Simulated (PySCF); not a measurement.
The PySCF input:
```python
from pyscf import gto, scf, dft

mol = gto.M(
    atom='''
N     0.914066   -0.957253    0.861916
C    -0.034507   -0.356821    0.267873
N    -1.312905   -0.740355    0.396728
S     0.293853    1.030757   -0.746178
H     1.849789   -0.599573    0.739589
H    -1.520321   -1.567693    0.928688
H    -2.032198   -0.300667   -0.147177
''',
    basis='6-311g**',
    charge=0,
    spin=1,
    verbose=5,
)

mf = dft.UKS(mol)
mf.xc = 'm062x'
mf = mf.density_fit(auxbasis='def2-universal-jkfit')
mf.kernel()
```

Question: What does this run give for the total energy, nuclear repulsion energy, dipole moment, HOMO energy, Mulliken (on the basis functions themselves) charges in atom order?

Answer: 
- total energy = -547.522493 Ha
- nuclear repulsion energy = 148.1040 Eh
- dipole moment = 1.98 D
- HOMO energy = -8.03 eV
- Mulliken (on the basis functions themselves) charges in atom order = N1 -0.45, C2 0.14, N3 -0.49, S4 0.04, H5 0.22, H6 0.26, H7 0.27

These values belong to the state on which the SCF converged, which isn't shown to be the lowest.
